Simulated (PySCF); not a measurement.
## EPR parameters of C5H10FO

Compound: C5H10FO (doublet state).
Atom-mapped SMILES: `[CH3:1][CH2:2][CH2:3][C:4]([OH:5])[CH2:6][F:7]` (hydrogens: H8, H9, H10 on C1; H11, H12 on C2; H13, H14 on C3; H15 on O5; H16, H17 on C6)

Structure used (GFN2-xTB), in Å, numbered top down from 1:
```xyz
17
C5H10FO angstrom
C      2.350    0.631    0.493
C      0.902    0.622    0.025
C      0.171   -0.661    0.481
C     -1.242   -0.704    0.031
O     -1.544   -1.032   -1.269
C     -2.337   -0.068    0.783
F     -2.218    1.338    0.821
H      2.401    0.584    1.579
H      2.848    1.540    0.165
H      2.892   -0.222    0.088
H      0.867    0.689   -1.065
H      0.375    1.487    0.428
H      0.716   -1.529    0.090
H      0.200   -0.705    1.571
H     -0.744   -1.324   -1.722
H     -3.299   -0.268    0.307
H     -2.345   -0.366    1.836
```

The hyperfine couplings belong to this conformer and change with its torsions.

Computed, not measured: UKS B3LYP, pcH-1 on C F H O, non-relativistic, mean-field spin-orbit, GIAO in PySCF. One conformer (not necessarily the lowest) at the GFN2-xTB geometry, without solvent, vibrations or thermal averaging. A GFN2-xTB geometry isn't a minimum of the functional, and hyperfine couplings can be far from their values at a DFT geometry. No stability test was run, so a lower SCF solution isn't excluded.

```json
{
 "g1, g2, g3": "2.00198, 2.00258, 2.00396",
 "g_iso": "2.00284",
 "Form of g": "rhombic: the two nearest values differ by 30 % of g3 − g1",
 "⟨S²⟩": "0.7536 (exact 0.7500)",
 "α and β electrons": "29, 28"
}
```

Hyperfine couplings atom by atom, in MHz; T1 to T3 are the principal values of the dipolar part; ρ(0) is the spin density at the nucleus:

| atom | isotope | a_iso | T1 | T2 | T3 | Mulliken spin population | ρ(0) (bohr⁻³) |
| --- | --- | --- | --- | --- | --- | --- | --- |
| C1 | 13C | 1.9 | -1.1 | -1.0 | 2.1 | 0.01 | 0.0017 |
| C2 | 13C | 60.6 | -5.4 | -5.2 | 10.5 | 0.04 | 0.0539 |
| C3 | 13C | -27.3 | -1.6 | -0.9 | 2.5 | -0.06 | -0.0243 |
| C4 | 13C | 104.1 | -74.8 | -73.8 | 148.6 | 0.82 | 0.0926 |
| O5 | 17O | -22.2 | -65.5 | 31.5 | 34.0 | 0.13 | 0.0366 |
| C6 | 13C | 0.7 | -2.3 | 0.7 | 1.6 | -0.01 | 0.0006 |
| F7 | 19F | 378.4 | -115.6 | -109.5 | 225.2 | 0.04 | 0.0899 |
| H8 | 1H | 0.0 | -1.4 | -0.8 | 2.2 | 0.00 | 0.0000 |
| H9 | 1H | 3.3 | -1.3 | -0.5 | 1.8 | 0.00 | 0.0007 |
| H10 | 1H | -0.5 | -1.4 | -0.7 | 2.1 | 0.00 | -0.0001 |
| H11 | 1H | -4.0 | -4.4 | -1.4 | 5.8 | 0.00 | -0.0009 |
| H12 | 1H | -3.3 | -4.9 | -1.5 | 6.4 | 0.00 | -0.0007 |
| H13 | 1H | 39.7 | -4.8 | -4.2 | 9.0 | 0.02 | 0.0089 |
| H14 | 1H | 15.4 | -5.4 | -4.0 | 9.3 | 0.01 | 0.0034 |
| H15 | 1H | -12.4 | -13.8 | -8.3 | 22.1 | 0.00 | -0.0028 |
| H16 | 1H | 1.2 | -6.1 | -3.8 | 9.8 | 0.00 | 0.0003 |
| H17 | 1H | 27.6 | -7.1 | -2.5 | 9.6 | 0.01 | 0.0062 |

Largest spin populations (Mulliken): C4 (+0.82) and O5 (+0.13). C4 is the only atom above +0.15. The angles at C4 add up to 357.9°, so it is nearly planar.

Axes: g3 points within 3° of the C4–C6 bond.

Under fast tumbling the dipolar parts average out, and these isotropic splittings remain: 1 × 19F (F7, I = 1/2, 2 lines) with 13.50 mT, 2 × 1H (H13/H14, I = 1/2, 3 lines) with 0.98 mT, 2 × 1H (H16/H17, I = 1/2, 3 lines) with 0.51 mT, 1 × 1H (H15, I = 1/2, 2 lines) with 0.44 mT, 2 × 1H (H11/H12, I = 1/2, 3 lines) with 0.13 mT and 3 × 1H (H8/H9/H10, I = 1/2, 4 lines) with 0.03 mT.

Nuclei that the bonding pattern makes equivalent are averaged, as if the motion that swaps them (rotation, inversion, ring flip) were fast. The 1H value of +14.4 MHz is a mean of couplings from 1.2 to 27.6 MHz in this one geometry, not an average over conformers. The 1H value of +27.6 MHz is a mean of couplings from 15.4 to 39.7 MHz in this one geometry, not an average over conformers.

The 17O coupling of O5 (-22.2 MHz) shows only in satellite lines or after enrichment, since that isotope makes up about 0.038 % of natural oxygen.

The 13C coupling of C4 (104.1 MHz) shows only in satellite lines or after enrichment, since that isotope makes up about 1.07 % of natural carbon.

Cost: the PySCF run behind this (17 atoms in its input) needed 59 s on one thread of Arm Neoverse V1, with a peak memory of 1 GiB. The host was shared with other jobs, which can slow a run.
